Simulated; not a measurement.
Starting geometry of a relaxation: Si(OH)4, multiplicity 1.

```xyz
9

O      0.7048     1.1716    -0.8432
Si     0.0080    -0.0105    -0.0031
O     -1.0239     0.7281     1.0180
O     -0.7030    -1.0098    -1.0899
O      1.0202    -0.9134     0.9304
H      0.9628     2.0177    -0.3764
H     -1.3686     0.1795     1.7031
H     -1.1398    -0.6369    -1.7908
H      1.5396    -1.5264     0.4518
```
Charge 0, spin multiplicity 1.

### Question
Describe the outcome of relaxing it with PBE0/def2-TZVP, unrestricted as run.

### Answer
After 7 energy evaluations the energy has fallen by 4.08 kcal/mol and the intended bonds are there, in a shape that is tetrahedral. The end point (S4): minimum.

Final geometry:
```xyz
9

O      0.6984     1.1943    -0.8643
Si     0.0000     0.0000    -0.0002
O     -1.0351     0.7240     1.0320
O     -0.6712    -1.0190    -1.0829
O      1.0078    -0.8994     0.9144
H      0.8863     2.0084    -0.3952
H     -1.3102     0.2110     1.7930
H     -1.0601    -0.6201    -1.8625
H      1.4841    -1.5993     0.4657
```

No other multiplicity that converged ends lower. At the end point <S²> = 0.00. Bonds are judged by distance (1.2 times the sum of covalent radii, 1.32 for bridging hydrogen, 1.5 where pieces are held stiffly; atoms across a flat four-ring of two O, N, S or halogen bridges, and doubly bridged s-block atoms, are not joined).
